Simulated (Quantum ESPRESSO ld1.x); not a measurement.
The astatine ion At3+, 82 electrons, occupied as [Hg] 6p1 6d1 (not the ground configuration).

Method: scalar-relativistic Kohn-Sham, LDA (Slater exchange, VWN5 correlation), spin-polarised, spherical densities, point nucleus; open shells are filled with parallel spins first; computed with ld1.x of Quantum ESPRESSO 7.5.

Energy parts (eV):
total: -621871.0
kinetic: 710769.1
electron-nucleus: -1556274.5
Hartree: 234469.4
exchange-correlation: -10834.9

Orbitals (lengths in bohr, moments of r in powers of bohr):
orbital  occ.  eigenvalue (eV)      <r>
1s up       1         -95904.7  0.01529
1s down     1         -95904.7  0.01529
2s up       1         -17415.1  0.06431
2s down     1         -17415.1  0.06431
2p up       3         -14817.4  0.05884
2p down     3         -14817.4  0.05884
3s up       1         -4273.96   0.1660
3s down     1         -4273.93   0.1660
3p up       3         -3537.34   0.1686
3p down     3         -3537.32   0.1686
3d up       5         -2820.55   0.1529
3d down     5         -2820.52   0.1529
4s up       1         -1031.30   0.3634
4s down     1         -1031.26   0.3634
4p up       3         -790.091   0.3887
4p down     3         -790.048   0.3887
4d up       5         -521.851   0.4066
4d down     5         -521.802   0.4066
4f up       7         -228.175   0.4177
4f down     7         -228.122   0.4177
5s up       1         -219.888   0.7874
5s down     1         -219.765   0.7874
5p up       3         -149.991   0.8937
5p down     3         -149.854   0.8932
5d up       5         -72.5444    1.113
5d down     5         -72.2925    1.109
6s up       1         -50.2216    1.835
6s down     1         -49.2074    1.820
6p up       1         -34.9537    2.227
6p down     0         -33.6319    2.215
6d up       1         -19.4405    3.129
6d down     0         -18.1210    3.196

The highest occupied level is 6d up at -19.440 eV. The configuration is held as typed, so some empty levels lie below it. Summed over all electrons, <r^2> = 51.54 bohr^2, which gives a Langevin (diamagnetic) susceptibility term of -40.8 x 10^-6 cm^3/mol.

The run behind this took 0.9 s (wall time) on one thread of Intel Xeon at 2.6 GHz. The host was shared with other jobs, which can slow a run.
